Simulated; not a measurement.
Consider the formal exchange of groups at a Ge–Si bond: `C#C[SiH2][GeH3]` + `C=NC` → `C=N[CH2][GeH3]` + `C#C[SiH3]`.

Computed with an electronic-structure code on PBE0-D4/def2-TZVP structures; ΔE is electronic, products minus reactants. CCSD(T)/CBS adds triple-zeta CCSD(T) − MP2 to the extrapolated MP2 energy (def2 sets, frozen cores). DFT in def2-TZVPP. For Ge outer-core shells are correlated without core-valence functions, which leaves a few kJ/mol of doubt a bond. Scalar relativity is left out up to krypton. One conformer a species, not always the lowest.

| species | PBE-D4 energy (Eh) |
| --- | --- |
| `C#C[SiH2][GeH3]` | -2445.71384 |
| `C=NC` | -133.81842 |
| `C=N[CH2][GeH3]` | -2211.69875 |
| `C#C[SiH3]` | -367.81696 |

(1) Work out ΔE.

Largest T1 diagnostic among the species: 0.013.

Answers

(1) ΔE = (-2211.69875) + (-367.81696) − (-2445.71384) − (-133.81842) = 0.01655 Eh = +0.45 eV. CCSD(T)/CBS gives +0.35 eV.

Wall-clock times of runs on species here: CCSD(T)/def2-TZVPP single point (4 runs), 6.5 s to 3.1 min each. They ran on 2 to 4 threads of Arm Neoverse N1 or Arm Neoverse V1 (where recorded). Some shared hosts; development build.
